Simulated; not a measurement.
Reactions of CH5AlOS (`[AlH2][O]CS`).

Computed with an electronic-structure code on PBE0-D4/def2-TZVP structures; ΔE is electronic, products minus reactants. CCSD(T)/CBS adds triple-zeta CCSD(T) − MP2 to the extrapolated MP2 energy (def2 sets, frozen cores). This one scheme is used for every species. Each species was taken in one conformer, which may not be the lowest. Close contacts that the SMILES don't draw, and that count in the energies: S···Al 2.54 Å in `[AlH2][O]CS`; Al···F 2.01 Å in `CB(F)[NH][AlH2]`.

Order these by ΔE at CCSD(T)/CBS, lowest first. (An estimate is asked.)
A. `[AlH2][O]CS` + `S[SiH]1C[SiH2]1` → `[AlH2][C@H]1[SiH2][Si@@H]1S` + `OCS`
B. `[AlH2][O]CS` + `[CH3][AlH][OH]` → `[CH3][Al]([OH])[AlH2]` + `OCS`
C. `[AlH2][O]CS` + `N=COCF` → `N=C[O][AlH2]` + `FCOCS`
D. `[AlH2][O]CS` + H₂S → `[AlH2][SH]` + `OCS`
E. `[AlH2][O]CS` + CH₃SH → `CSCS` + `[OH][AlH2]`
F. `[AlH2][O]CS` + `CB(N)F` → `CB(F)[NH][AlH2]` + `OCS`
G. `[AlH2][O]CS` + `CSBS` → `[AlH2][S]BS` + `COCS`

E (-0.33 eV), C (0.00 eV), D (+0.45 eV), F (+0.72 eV), G (+0.84 eV), A (+1.23 eV), B (+1.73 eV).

Largest T1 diagnostic: 0.015, for `N=C[O][AlH2]`.

Wall times of runs on species here (3 to 12 atoms): PBE0-D4/def2-TZVP relaxation (19 runs), 0.6 s to 3.6 min each; PBE0-D4/def2-TZVP vibrational analysis (17 runs), 2.9 s to 3.9 min each. They ran on 2 to 4 threads of various AMD EPYC, Arm Neoverse and Intel Xeon processors (where recorded). Some hosts were shared with other jobs. The program was a development build.
